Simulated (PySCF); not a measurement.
Isomers of C10H10O, one GFN2-xTB conformer each. Single-point energies are computed at PBE0/pcSseg-1 (PySCF, gas phase, no added dispersion term), electronic only.

```tsv
SMILES	GFN2-xTB relative energy (kcal/mol)
C=C/C=C/C(=C)c1ccco1	55.9
C#Cc1cccc(OCC)c1	49.1
C1=CCCC(c2ccco2)=C1	23.6
C#C/C=C\C=C(/C=C)C(C)=O	99.5
C[C@H]1CC(=O)c2ccccc21	0.0
C=Cc1cccc(C(C)=O)c1	31.6
C=C(C)c1ccc(C=O)cc1	34.7
CC#Cc1ccc(OC)cc1	43.2
O=C(c1ccccc1)C1CC1	30.2
O=C1CCCc2ccccc21	0.0
```

Conformers: `[CH2:1]=[CH:2]/[CH:3]=[CH:4]/[C:5](=[CH2:6])[c:7]1[cH:8][cH:9][cH:10][o:11]1` with C1–C2–C3–C4 179°, C3–C4–C5–C6 157°, C4–C5–C7–C8 -30°; `[CH:1]#[C:2][c:3]1[cH:4][cH:5][cH:6][c:7]([O:8][CH2:9][CH3:10])[cH:11]1` with C6–C7–O8–C9 180°, C7–O8–C9–C10 180°; `[CH:1]1=[CH:2][CH2:3][CH2:4][C:5]([c:6]2[cH:7][cH:8][cH:9][o:10]2)=[CH:11]1` with C4–C5–C6–C7 0°, C1–C2–C3–C4 32°, C2–C3–C4–C5 -45°, C3–C4–C5–C6 -151°, C2–C1–C11–C5 -14°; `[CH:1]#[C:2]/[CH:3]=[CH:4]\[CH:5]=[C:6](/[CH:7]=[CH2:8])[C:9]([CH3:10])=[O:11]` with C3–C4–C5–C6 180°, C5–C6–C7–C8 -143°, C5–C6–C9–C10 -150°; `[CH2:1]=[CH:2][c:3]1[cH:4][cH:5][cH:6][c:7]([C:8]([CH3:9])=[O:10])[cH:11]1` with C1–C2–C3–C4 0°, C6–C7–C8–C9 1°; `[CH2:1]=[C:2]([CH3:3])[c:4]1[cH:5][cH:6][c:7]([CH:8]=[O:9])[cH:10][cH:11]1` with C1–C2–C4–C5 -145°, C6–C7–C8–O9 1°; `[CH3:1][C:2]#[C:3][c:4]1[cH:5][cH:6][c:7]([O:8][CH3:9])[cH:10][cH:11]1` with C6–C7–O8–C9 0°; `[O:1]=[C:2]([c:3]1[cH:4][cH:5][cH:6][cH:7][cH:8]1)[CH:9]1[CH2:10][CH2:11]1` with O1–C2–C3–C4 -146°, O1–C2–C9–C10 45°; `[O:1]=[C:2]1[CH2:3][CH2:4][CH2:5][c:6]2[cH:7][cH:8][cH:9][cH:10][c:11]21` with O1–C2–C3–C4 -151°, C2–C3–C4–C5 -59°, C3–C4–C5–C6 57°, C4–C5–C6–C7 152°.

What does PBE0/pcSseg-1 give for the same structures?

| SMILES | PBE0/pcSseg-1 E (Eh) | PBE0/pcSseg-1 (kcal/mol) | GFN2-xTB (kcal/mol) | point group |
| --- | --- | --- | --- | --- |
| O=C1CCCc2ccccc21 | -461.72970 | 0.0 | 0.0 | C1 |
| C[C@H]1CC(=O)c2ccccc21 | -461.72670 | 1.9 | 0.0 | C1 |
| C=Cc1cccc(C(C)=O)c1 | -461.69231 | 23.5 | 31.6 | near Cs |
| C=C(C)c1ccc(C=O)cc1 | -461.68636 | 27.2 | 34.7 | C1 |
| O=C(c1ccccc1)C1CC1 | -461.68530 | 27.9 | 30.2 | C1 |
| C1=CCCC(c2ccco2)=C1 | -461.66462 | 40.8 | 23.6 | C1 |
| CC#Cc1ccc(OC)cc1 | -461.63737 | 57.9 | 43.2 | – |
| C#Cc1cccc(OCC)c1 | -461.63110 | 61.9 | 49.1 | Cs |
| C=C/C=C/C(=C)c1ccco1 | -461.62581 | 65.2 | 55.9 | C1 |
| C#C/C=C\C=C(/C=C)C(C)=O | -461.57273 | 98.5 | 99.5 | C1 |

GFN2-xTB puts C[C@H]1CC(=O)c2ccccc21 lowest instead; measured from each level's own lowest isomer, the values differ by up to 17.2 kcal/mol (C1=CCCC(c2ccco2)=C1: 23.6 against 40.8). As drawn, the lowest has an aromatic ring, which the highest lacks; the highest has a C≡C bond and a C=C bond outside aromatic rings, which the lowest lacks. Neighbours under 2.5 kcal/mol apart (O=C1CCCc2ccccc21 and C[C@H]1CC(=O)c2ccccc21; C=C(C)c1ccc(C=O)cc1 and O=C(c1ccccc1)C1CC1) can change places with a better method, another conformer or zero-point energy.

Which frontier levels, dipoles and rotational constants go with these structures?

```tsv
SMILES	HOMO (eV, PBE0/pcSseg-1)	LUMO (eV)	dipole (D)	A, B, C (MHz)
O=C1CCCc2ccccc21	-7.15	-1.60	3.46	1902, 1090, 711.4
C[C@H]1CC(=O)c2ccccc21	-7.13	-1.61	3.64	1637, 1167, 720.5
C=Cc1cccc(C(C)=O)c1	-6.91	-1.81	3.12	2433, 682.0, 534.5
C=C(C)c1ccc(C=O)cc1	-7.05	-2.02	3.72	3324, 581.3, 508.2
O=C(c1ccccc1)C1CC1	-7.29	-1.46	2.91	2919, 664.0, 573.6
C1=CCCC(c2ccco2)=C1	-5.56	-1.30	0.95	3286, 683.3, 575.7
CC#Cc1ccc(OC)cc1	-6.02	-0.43	1.34	4720, 453.1, 415.6
C#Cc1cccc(OCC)c1	-6.51	-0.96	1.31	1979, 662.9, 499.7
C=C/C=C/C(=C)c1ccco1	-6.03	-1.47	0.67	1984, 658.9, 513.8
C#C/C=C\C=C(/C=C)C(C)=O	-6.56	-2.48	2.85	1920, 604.5, 475.6
```

As an exercise, what shares would exp(−E/RT) give at 298.15 K from these electronic energies alone (no entropy, no degeneracies)?

RT = 0.592 kcal/mol: O=C1CCCc2ccccc21 96.0 %, C[C@H]1CC(=O)c2ccccc21 4.0 %, C=Cc1cccc(C(C)=O)c1 under 0.1 %, C=C(C)c1ccc(C=O)cc1 under 0.1 %, O=C(c1ccccc1)C1CC1 under 0.1 %, C1=CCCC(c2ccco2)=C1 under 0.1 %, CC#Cc1ccc(OC)cc1 under 0.1 %, C#Cc1cccc(OCC)c1 under 0.1 %, C=C/C=C/C(=C)c1ccco1 under 0.1 %, C#C/C=C\C=C(/C=C)C(C)=O under 0.1 %.

Time and hardware: 10 timed runs behind this (PBE0/pcSseg-1 NMR shielding; inputs of 21 atoms) took 35 s to 2.9 min of wall time each (median 56 s), on one thread of various AMD EPYC, Arm Neoverse and Intel Xeon processors (where recorded). Some hosts were shared with other jobs.
